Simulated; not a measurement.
Species: Ti I. Configuration: [Ar] 3d1.5 4s2 4p0.5 (fractional occupations, a model configuration). All-electron calculation, scalar-relativistic Kohn-Sham, SCAN, spin-polarised, spherical densities, finite nucleus; open shells are filled with parallel spins first; meta-GGA in the generalised Kohn-Sham scheme; Fermi nuclear charge, rms radius 3.5921 fm. Program: a radial shooting solver on a logarithmic mesh with Libxc functionals.

Normalised radial functions P(r) = r R(r), r in bohr:

| r | 3p down | 4s down |
|---|---|---|
| 0.006056 | 0.0043 | 0.0321 |
| 0.006938 | 0.0056 | 0.0360 |
| 0.008013 | 0.0073 | 0.0404 |
| 0.00918 | 0.0094 | 0.0450 |
| 0.01052 | 0.0121 | 0.0499 |
| 0.01215 | 0.0158 | 0.0553 |
| 0.01392 | 0.0203 | 0.0607 |
| 0.01607 | 0.0263 | 0.0664 |
| 0.01841 | 0.0335 | 0.0716 |
| 0.0211 | 0.0426 | 0.0766 |
| 0.02436 | 0.0547 | 0.0812 |
| 0.02791 | 0.0689 | 0.0845 |
| 0.03224 | 0.0874 | 0.0865 |
| 0.03693 | 0.1088 | 0.0864 |
| 0.04231 | 0.1344 | 0.0839 |
| 0.04887 | 0.1667 | 0.0779 |
| 0.05598 | 0.2022 | 0.0685 |
| 0.06466 | 0.2452 | 0.0540 |
| 0.07408 | 0.2901 | 0.0358 |
| 0.08487 | 0.3387 | 0.0131 |
| 0.09801 | 0.3915 | -0.0152 |
| 0.1123 | 0.4396 | -0.0449 |
| 0.1297 | 0.4841 | -0.0776 |
| 0.1486 | 0.5148 | -0.1071 |
| 0.1702 | 0.5279 | -0.1320 |
| 0.1966 | 0.5157 | -0.1491 |
| 0.2252 | 0.4722 | -0.1525 |
| 0.258 | 0.3922 | -0.1404 |
| 0.298 | 0.2648 | -0.1083 |
| 0.3414 | 0.1057 | -0.0600 |
| 0.3943 | -0.0968 | 0.0068 |
| 0.4517 | -0.3103 | 0.0792 |
| 0.5175 | -0.5276 | 0.1512 |
| 0.5977 | -0.7398 | 0.2150 |
| 0.6848 | -0.9002 | 0.2513 |
| 0.7908 | -1.0088 | 0.2541 |
| 0.906 | -1.0405 | 0.2170 |
| 1.038 | -1.0031 | 0.1414 |
| 1.199 | -0.8988 | 0.0271 |
| 1.373 | -0.7575 | -0.0999 |
| 1.586 | -0.5875 | -0.2419 |
| 1.817 | -0.4303 | -0.3668 |
| 2.082 | -0.2918 | -0.4768 |
| 2.404 | -0.1767 | -0.5599 |
| 2.755 | -0.1027 | -0.5952 |
| 3.181 | -0.0549 | -0.5872 |
| 3.645 | -0.0261 | -0.5404 |
| 4.176 | -0.0109 | -0.4630 |
| 4.823 | -0.0037 | -0.3629 |
| 5.525 | -0.0012 | -0.2665 |
| 6.381 | -0.0003 | -0.1753 |
| 7.311 | -0.0001 | -0.1068 |
| 8.376 | 0.0000 | -0.0587 |
| 9.673 | 0.0000 | -0.0276 |
| 11.08 | 0.0000 | -0.0119 |
| 12.8 | 0.0000 | -0.0042 |
| 14.66 | 0.0000 | -0.0014 |

3p down: eigenvalue -41.988 eV, 1 radial node at r = 0.369 bohr, <r> = 1.08 bohr, 90 % of the charge inside 1.65 bohr. 4s down: eigenvalue -5.043 eV, 3 radial nodes at r = 0.0910, 0.389, 1.24 bohr, <r> = 3.45 bohr, 90 % of the charge inside 5.17 bohr.

Empty levels of this run are not shown, since the potential may be unsettled where no density lies.

Timing: the calculation behind this took 0.72 s of wall time on one thread (processor not recorded).
